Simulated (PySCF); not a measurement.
NMR parameters of (Et2Ga-mu-F)2

(Et2Ga-mu-F)2, C8H20F2Ga2, point group C1.

Cartesian coordinates in Å; atom numbers follow the order of the lines, from 1:
```xyz
32

Ga   -0.313    0.992    1.137
C    -1.622    0.284    2.422
C    -2.879   -0.303    1.785
C     0.795    2.598    0.893
C     2.202    2.465    1.472
F    -0.963    0.502   -0.643
Ga    0.349   -0.875   -1.142
C     1.628    0.080   -2.292
C     0.973    0.848   -3.438
C    -0.601   -2.596   -1.103
C    -0.495   -3.345    0.223
F     0.894   -0.495    0.699
H    -1.091   -0.487    3.007
H    -1.882    1.079    3.140
H    -3.565   -0.717    2.543
H    -2.640   -1.117    1.083
H    -3.441    0.450    1.212
H     0.839    2.785   -0.193
H     0.273    3.464    1.333
H     2.737    1.602    1.045
H     2.815    3.361    1.278
H     2.186    2.320    2.565
H     2.186    0.766   -1.633
H     2.366   -0.642   -2.680
H     0.237    1.579   -3.068
H     0.440    0.179   -4.133
H     1.714    1.405   -4.037
H    -0.234   -3.221   -1.935
H    -1.657   -2.371   -1.337
H    -0.871   -2.744    1.065
H     0.547   -3.607    0.465
H    -1.072   -4.285    0.209
```

GIAO calculations in PySCF on the PBE0-D3(BJ)/def2-SVP structure: isolated species, non-relativistic, equivalent atoms averaged; basis pcSseg-1 (pcSseg-2 on Ga).

**Question.** Give the isotropic shieldings (ppm) with B3LYP, PBE, PBE0.

**Answer.** 
| atoms | environment | B3LYP | PBE | PBE0 |
| --- | --- | --- | --- | --- |
| Ga1/Ga7 | Ga bonded to 2 C, 2 F | 1401 | 1356 | 1429 |
| F6/F12 | fluorine bonded to 2 Ga | 345.0 | 326.0 | 349.6 |
| C3/C5/C9/C11 | carbon bonded to C, 3 H | 168.4 | 169.5 | 174.3 |
| C2/C4/C8/C10 | carbon bonded to C, Ga, 2 H | 170.5 | 169.5 | 177.6 |
| H15/H16/H17/H20/H21/H22/H25/H26/H27/H30/H31/H32 | hydrogen on a carbon bonded to C | 30.14 | 29.95 | 30.05 |
| H13/H14/H18/H19/H23/H24/H28/H29 | hydrogen on a carbon bonded to C, Ga | 30.70 | 30.39 | 30.64 |
| HOMO–LUMO gap (eV) | – | 6.72 | 5.18 | 7.20 |

**Question.** And the chemical shifts, against references computed in the same way?

**Answer.** 
| atoms | nucleus, reference | B3LYP | PBE | PBE0 |
| --- | --- | --- | --- | --- |
| Ga1/Ga7 | $^{71}$Ga, [Ga(H2O)6]3+ | 398 | 391 | 388 |
| F6/F12 | $^{19}$F, CFCl3 | -173.1 | -181.2 | -172.4 |
| C3/C5/C9/C11 | $^{13}$C, TMS | 10.8 | 10.5 | 10.1 |
| C2/C4/C8/C10 | $^{13}$C, TMS | 8.8 | 10.5 | 6.8 |
| H15/H16/H17/H20/H21/H22/H25/H26/H27/H30/H31/H32 | $^{1}$H, TMS | 1.25 | 1.25 | 1.21 |
| H13/H14/H18/H19/H23/H24/H28/H29 | $^{1}$H, TMS | 0.68 | 0.81 | 0.63 |

**Question.** Which part of the shielding of Ga1/Ga7 depends on the functional?

**Answer.** Diamagnetic: B3LYP 2648, PBE 2648, PBE0 2648 ppm; paramagnetic: B3LYP -1247, PBE -1292, PBE0 -1218 ppm. The diamagnetic part, set mainly by inner electrons, hardly moves; the paramagnetic part goes with low-lying magnetically allowed excitations and carries the spread.

Relativistic effects, spin–orbit coupling among them, are left out; they matter for Ga and for the light atoms bonded to it. Unscaled 19F shifts against computed CFCl3 carry errors that often reach 10 to 50 ppm.

Wall times with 32 atoms in the input: B3LYP/pcSseg-1 Ga:pcSseg-2 NMR shielding, 64 s; PBE/pcSseg-1 Ga:pcSseg-2 NMR shielding, 73 s; PBE0/pcSseg-1 Ga:pcSseg-2 NMR shielding, 77 s. They ran on 2 threads of AMD EPYC 9R45. The times give a sense of scale, and aren't a controlled comparison. The hosts were shared, so the times are rough.
